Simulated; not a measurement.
Sg4+, 102 electrons, occupied as [Rn] 5f14 6d2 (the NIST ground configuration).

Method: Dirac Kohn-Sham, LDA (Slater exchange, Perdew-Wang correlation), spin-unpolarised, spherical densities, point nucleus; open shells fill j = l - 1/2 first; computed with a radial shooting solver on a logarithmic mesh with Libxc functionals.

Energy parts (eV):
total: -1110366.30
kinetic: 1518197.45
electron-nucleus: -3010888.67
Hartree: 398897.31
exchange-correlation: -16572.40

Orbitals (lengths in bohr, moments of r in powers of bohr; r(90%) holds 90 % of the orbital's charge):
| orbital | occ. | eigenvalue (eV) | <1/r> | <r> | r(90%) | <r^2> |
|---|---|---|---|---|---|---|
| 1s1/2 | 2 | -165861.0 | 165.6 | 0.01082 | 0.0205 | 0.0001689 |
| 2s1/2 | 2 | -32854.12 | 43.40 | 0.04453 | 0.0715 | 0.002429 |
| 2p1/2 | 2 | -31789.95 | 43.12 | 0.03521 | 0.0610 | 0.001612 |
| 2p3/2 | 4 | -23802.09 | 26.91 | 0.04758 | 0.0775 | 0.002765 |
| 3s1/2 | 2 | -8682.579 | 15.36 | 0.1173 | 0.174 | 0.01593 |
| 3p1/2 | 2 | -8205.979 | 15.20 | 0.1092 | 0.167 | 0.01409 |
| 3p3/2 | 4 | -6298.289 | 10.88 | 0.1313 | 0.197 | 0.02009 |
| 3d3/2 | 4 | -5600.982 | 10.78 | 0.1122 | 0.175 | 0.01480 |
| 3d5/2 | 6 | -5254.355 | 10.07 | 0.1184 | 0.183 | 0.01634 |
| 4s1/2 | 2 | -2422.899 | 6.551 | 0.2523 | 0.362 | 0.07209 |
| 4p1/2 | 2 | -2201.259 | 6.417 | 0.2488 | 0.361 | 0.07071 |
| 4p3/2 | 4 | -1669.771 | 4.939 | 0.2900 | 0.418 | 0.09560 |
| 4d3/2 | 4 | -1336.815 | 4.772 | 0.2822 | 0.417 | 0.09174 |
| 4d5/2 | 6 | -1246.593 | 4.519 | 0.2935 | 0.432 | 0.09902 |
| 4f5/2 | 6 | -807.7990 | 4.297 | 0.2739 | 0.419 | 0.08684 |
| 4f7/2 | 8 | -781.9024 | 4.202 | 0.2792 | 0.426 | 0.09009 |
| 5s1/2 | 2 | -618.6815 | 3.004 | 0.5051 | 0.712 | 0.2856 |
| 5p1/2 | 2 | -524.3384 | 2.882 | 0.5173 | 0.735 | 0.3010 |
| 5p3/2 | 4 | -378.5657 | 2.306 | 0.6018 | 0.854 | 0.4069 |
| 5d3/2 | 4 | -244.8742 | 2.093 | 0.6469 | 0.936 | 0.4751 |
| 5d5/2 | 6 | -223.7990 | 1.988 | 0.6742 | 0.976 | 0.5159 |
| 6s1/2 | 2 | -131.0421 | 1.278 | 1.077 | 1.52 | 1.295 |
| 6p1/2 | 2 | -100.5670 | 1.156 | 1.173 | 1.68 | 1.541 |
| 6p3/2 | 4 | -74.6423 | 0.9184 | 1.413 | 2.02 | 2.233 |
| 5f5/2 | 6 | -71.6367 | 1.546 | 0.8492 | 1.31 | 0.8526 |
| 5f7/2 | 8 | -67.9085 | 1.502 | 0.8723 | 1.35 | 0.9008 |
| 6d3/2 | 2 | -41.4708 | 0.6889 | 1.839 | 2.70 | 3.824 |
| 7s1/2 | 0 | -39.6155 | 0.5306 | 2.425 | 3.40 | 6.510 |
| 6d5/2 | 0 | -39.3469 | 0.6537 | 1.927 | 2.82 | 4.192 |
| 7p1/2 | 0 | -31.8672 | 0.4686 | 2.734 | 3.85 | 8.294 |
| 7p3/2 | 0 | -27.0302 | 0.4040 | 3.151 | 4.42 | 11.01 |

The highest occupied level is 6d3/2 at -41.471 eV. The density falls to 0.001 e/bohr^3 at r = 3.33 bohr.

Timing: the calculation behind this needed 0.22 s of wall time on one thread of Arm Neoverse V2. The host was shared, so the time is rough.
